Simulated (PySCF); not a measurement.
cesium atom (Cs), doublet (core potentials on Cs); B3LYP/def2-TZVP, IEF-PCM(water) in PySCF.

This input is right and runs as meant.

The PySCF input:
```python
from pyscf import gto, scf, dft, solvent

mol = gto.M(
    atom='''
Cs    0.000000    0.000000    0.000000
''',
    basis='def2-tzvp',
    ecp={'Cs': 'def2-tzvp'},
    charge=0,
    spin=1,
    verbose=4,
)

mf = dft.UKS(mol)
mf.xc = 'b3lyp'
mf = mf.PCM()
mf.with_solvent.method = 'IEF-PCM'
mf.with_solvent.eps = 78.3553
mf.kernel()
```

It converges to -20.14961 Eh.

Edit:
```diff
 mf.with_solvent.method = 'IEF-PCM'
-mf.with_solvent.eps = 78.3553
+mf.with_solvent.eps = 'water'
 mf.kernel()
```

Problem. What does the program do after this edit?

Solution. Eps was given the solvent's name. The program stops before any SCF cycle: `TypeError: unsupported operand type(s) for -: 'str' and 'float'`.

Edit:
```diff
 mf.with_solvent.method = 'IEF-PCM'
-mf.with_solvent.eps = 78.3553
+mf.with_solvent.eps = 1.78
 mf.kernel()
```

Problem. What does the program do after this edit?

Solution. The optical dielectric constant of water was typed for the static one. The run ends without an error and gives nearly the same energy, 12.8 µEh from the correct input's -20.14961 Eh.

Edit:
```diff
 mf.xc = 'b3lyp'
-mf = mf.PCM()
-mf.with_solvent.method = 'IEF-PCM'
-mf.with_solvent.eps = 78.3553
+mf.PCM()
 mf.kernel()
```

Problem. What does the program do after this edit?

Solution. mf.PCM() returns a new object, which wasn't kept. The run ends without an error and gives nearly the same energy, 22.9 µEh from the correct input's -20.14961 Eh.
